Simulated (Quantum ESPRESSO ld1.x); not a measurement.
Values are calculated unless marked as measured or tabulated.
Task: Species: Md3+. Configuration: [Rn] 5f12. Code: ld1.x of Quantum ESPRESSO 7.5. Model: Dirac Kohn-Sham, relativistic LDA (MacDonald-Vosko exchange, VWN5 correlation), spin-unpolarised, spherical densities, point nucleus; open shells are shared between the two j in proportion to 2j + 1. Some entries of the table are withheld. Estimate them.

| orbital | occ. | eigenvalue (eV) | r(max) (bohr) | <r> (bohr) |
|---|---|---|---|---|
| 1s1/2 | 2 | -145043 | 0.006788 | 0.01184 |
| 2s1/2 | 2 | -28142.4 | 0.04196 | 0.04879 |
| 2p1/2 | 2 | -27198.4 | 0.02909 | (1) |
| 2p3/2 | 4 | -21136.6 | 0.03924 | (2) |
| 3s1/2 | 2 | -7334.45 | 0.1191 | (3) |
| 3p1/2 | 2 | -6910.34 | (4) | 0.1193 |
| 3p3/2 | 4 | -5477.14 | (5) | 0.1398 |
| 3d3/2 | 4 | -4841.11 | 0.09874 | 0.1198 |
| 3d5/2 | 6 | -4566.51 | 0.1039 | 0.1257 |
| 4s1/2 | 2 | -1986.43 | 0.2639 | 0.2752 |
| 4p1/2 | 2 | -1791.00 | 0.2591 | (6) |
| 4p3/2 | 4 | -1399.55 | 0.2968 | (7) |
| 4d3/2 | 4 | -1099.47 | 0.2829 | 0.3043 |
| 4d5/2 | 6 | -1030.08 | 0.2932 | 0.3154 |
| 4f5/2 | 6 | -632.456 | 0.2437 | 0.2973 |
| 4f7/2 | 8 | -612.972 | 0.2481 | 0.3026 |
| 5s1/2 | 2 | -481.622 | 0.5350 | 0.5571 |
| 5p1/2 | 2 | -400.615 | 0.5455 | 0.5734 |
| 5p3/2 | 4 | -297.535 | 0.6201 | 0.6553 |
| 5d3/2 | 4 | (8) | 0.6541 | 0.7135 |
| 5d5/2 | 6 | (9) | 0.6774 | 0.7414 |
| 6s1/2 | 2 | -91.2935 | 1.117 | 1.220 |
| 6p1/2 | 2 | -66.8043 | 1.206 | 1.349 |
| 6p3/2 | 4 | -50.2654 | 1.419 | 1.602 |
| 5f5/2 | 5.14286 | -37.1635 | 0.7929 | 1.019 |
| 5f7/2 | 6.85714 | -34.8842 | 0.8097 | 1.051 |
| 7s1/2 | 0 | -24.9118 | 2.628 | 2.863 |
| 6d3/2 | 0 | -24.5678 | 1.866 | 2.214 |
| 6d5/2 | 0 | -23.3719 | 1.957 | 2.314 |
| 7p1/2 | 0 | -19.2328 | 3.015 | 3.299 |
| 7p3/2 | 0 | -16.4553 | 3.488 | 3.769 |
| 6f5/2 | 0 | -8.8997 | 4.150 | 4.827 |
| 6f7/2 | 0 | -8.8351 | 4.208 | 4.882 |

Result: 
(1) 2p1/2 <r> (bohr): 0.03899
(2) 2p3/2 <r> (bohr): 0.05048
(3) 3s1/2 <r> (bohr): 0.1277
(4) 3p1/2 r(max) (bohr): 0.1097
(5) 3p3/2 r(max) (bohr): 0.1296
(6) 4p1/2 <r> (bohr): 0.2722
(7) 4p3/2 <r> (bohr): 0.3112
(8) 5d3/2 eigenvalue (eV): -181.060
(9) 5d5/2 eigenvalue (eV): -165.782

Run time: the calculation behind this needed 1.1 s of wall time on one thread (processor not recorded).
